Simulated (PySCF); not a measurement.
Screening by computed properties: pick the candidate that meets the target.

Species are written as SMILES; each is one conformer at its optimised geometry, gas phase, non-relativistic unless stated. Electronic properties by PySCF.

The conformers computed, where there is a choice (atom-mapped SMILES and torsion angles):
- `[CH:1]#[C:2][C@H:3]1[SiH2:4][C@@H:5]([S:6]([CH3:7])(=[O:8])=[O:9])[SiH2:10]1`: Si4–C5–S6–C7 -80°
- `[F:1][CH2:2][C@H:3]([SiH2:4][CH2:5][SiH3:6])[CH:7]([Cl:8])[Cl:9]`: F1–C2–C3–Si4 -49°, C2–C3–Si4–C5 87°, C3–Si4–C5–Si6 178°, C2–C3–C7–Cl8 67°
- `[CH2:1]=[CH:2][Si@@H:3]([SiH2:4][O:5][SiH3:6])[CH:7]1[CH2:8][CH2:9]1`: C1–C2–Si3–Si4 98°, C2–Si3–Si4–O5 -172°, Si3–Si4–O5–Si6 41°, C2–Si3–C7–C8 -154°
- `[CH2:1]=[C:2]([CH3:3])/[C:4](=[CH:5]/[SiH3:6])[SiH2:7][O:8][SiH3:9]`: C1–C2–C4–C5 -65°, C2–C4–Si7–O8 -111°, C4–Si7–O8–Si9 9°
- `[SiH3:1][C@H:2]([O:3][SiH2:4][SH:5])[c:6]1[cH:7][cH:8][cH:9][o:10]1`: Si1–C2–O3–Si4 172°, C2–O3–Si4–S5 178°, Si1–C2–C6–C7 82°, H–S5–Si4–O3 0°
- `[CH:1]#[C:2][SiH2:3][SiH2:4][O:5][Si:6]([CH3:7])([CH3:8])[CH3:9]`: C2–Si3–Si4–O5 76°, Si3–Si4–O5–Si6 -29°, Si4–O5–Si6–C7 106°

The conformers of `C#C[C@@]1([S@@](C)=O)C[SiH2]O[SiH2]1` and `CCO[C@@]1(F)CC[C@@H](F)C1` aren't listed.

Problem. Wanted: dipole moment between 0.9 D and 2 D (PBE0/pcSseg-1) and smallest rotational constant below 0.5 GHz (GFN2-xTB), at GFN2-xTB geometries. Which candidate meets both?
A. `O=S([C@H]1[SiH2][C@@H](C#C)[SiH2]1)(=O)C`
B. `[SiH3][C@H](O[SiH2]S)c1ccco1`
C. `C=C(C)/C(=C/[SiH3])[SiH2]O[SiH3]`
D. `C=C[Si@@H]([SiH2]O[SiH3])C1CC1`
E. `FC[C@H]([SiH2]C[SiH3])C(Cl)Cl`

Solution. E. Computed values:
```csv
species,dipole moment,smallest rotational constant
C=C[Si@@H]([SiH2]O[SiH3])C1CC1,0.73 D,0.470 GHz
C=C(C)/C(=C/[SiH3])[SiH2]O[SiH3],1.04 D,0.544 GHz
FC[C@H]([SiH2]C[SiH3])C(Cl)Cl,1.50 D,0.343 GHz
[SiH3][C@H](O[SiH2]S)c1ccco1,2.53 D,0.402 GHz
O=S([C@H]1[SiH2][C@@H](C#C)[SiH2]1)(=O)C,4.34 D,0.607 GHz
```

Problem. Wanted: HOMO–LUMO gap below 6.5 eV (PBE0/pcSseg-1) and HOMO energy above -7.8 eV (PBE0/pcSseg-1), at GFN2-xTB geometries. Which candidate meets both?
A. `C#C[SiH2][SiH2]O[Si](C)(C)C`
B. `FC[C@H]([SiH2]C[SiH3])C(Cl)Cl`
C. `[SiH2]1[C@H]([SiH2][C@H]1S(=O)(=O)C)C#C`
D. `C=C[Si@@H]([SiH2]O[SiH3])C1CC1`
E. `C#C[C@@]1([S@@](C)=O)C[SiH2]O[SiH2]1`
F. `CCO[C@@]1(F)CC[C@@H](F)C1`

Solution. C. Computed values:
| species | HOMO–LUMO gap | HOMO energy |
| --- | --- | --- |
| [SiH2]1[C@H]([SiH2][C@H]1S(=O)(=O)C)C#C | 6.33 eV | -7.14 eV |
| C=C[Si@@H]([SiH2]O[SiH3])C1CC1 | 6.74 eV | -7.41 eV |
| C#C[C@@]1([S@@](C)=O)C[SiH2]O[SiH2]1 | 6.86 eV | -6.98 eV |
| C#C[SiH2][SiH2]O[Si](C)(C)C | 7.11 eV | -7.67 eV |
| FC[C@H]([SiH2]C[SiH3])C(Cl)Cl | 8.27 eV | -8.48 eV |
| CCO[C@@]1(F)CC[C@@H](F)C1 | 9.44 eV | -8.00 eV |

Timing: 8 timed runs behind this (PBE0/pcSseg-1 NMR shielding; inputs of 20 to 23 atoms) took 76 s to 2.3 min of wall time each (median 1.9 min), on one thread of various Arm Neoverse and Intel Xeon processors. The hosts were shared, so the times are rough.
